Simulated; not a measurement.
Reaction (formal exchange of groups at a P–Zn bond): `N[PH][Zn][F]` + `[AlH3]` → `N[PH][AlH2]` + `[F][ZnH]`

Calculated with an electronic-structure code (gas phase, PBE0-D4/def2-TZVP geometries, no zero-point term in ΔE). CBS: MP2 limit from def2 TZ/QZ plus the TZ coupled-cluster correction, frozen cores. This one scheme is used for every species. Scalar relativity is left out up to krypton. One conformer a species, not always the lowest.

```csv
species,CCSD(T)/CBS(def2) energy (Eh)
`N[PH][Zn][F]`,-2275.65867
`[AlH3]`,-243.78045
`N[PH][AlH2]`,-640.64711
`[F][ZnH]`,-1878.79355
```

**Question.** Work out ΔE.

**Answer.** ΔE = (-640.64711) + (-1878.79355) − (-2275.65867) − (-243.78045) = -0.00154 Eh = -4.0 kJ/mol.

Largest T1 diagnostic among the species: 0.018.

Leaving LDA and LC-ωPBE aside and taking each functional with its dispersion term where it has one, the values, not all of them listed here, spread over 9.7 kJ/mol, from PBE-QIDH to BLYP-D4. LDA lies −5.0 kJ/mol from PBE without D4. In def2-TZVPP, CCSD(T) changes the Hartree–Fock value by −7.4 kJ/mol (the triples alone add −0.5 kJ/mol) and MP2 by −4.4 kJ/mol. From BLYP to BHLYP (50 % exact exchange), in def2-TZVPP and without D4, ΔE moves by −5.3 kJ/mol.

Wall times of runs on species here (3 to 8 atoms): BLYP-D4/def2-TZVPP single point (4 runs), 0.35 to 3 s each; PBE0-D4/def2-TZVP vibrational analysis (4 runs), 6 s to 2.5 min each. They ran on 2 threads of various AMD EPYC and Arm Neoverse processors (where recorded). Some hosts were shared, so the times are rough. The program was a development build.
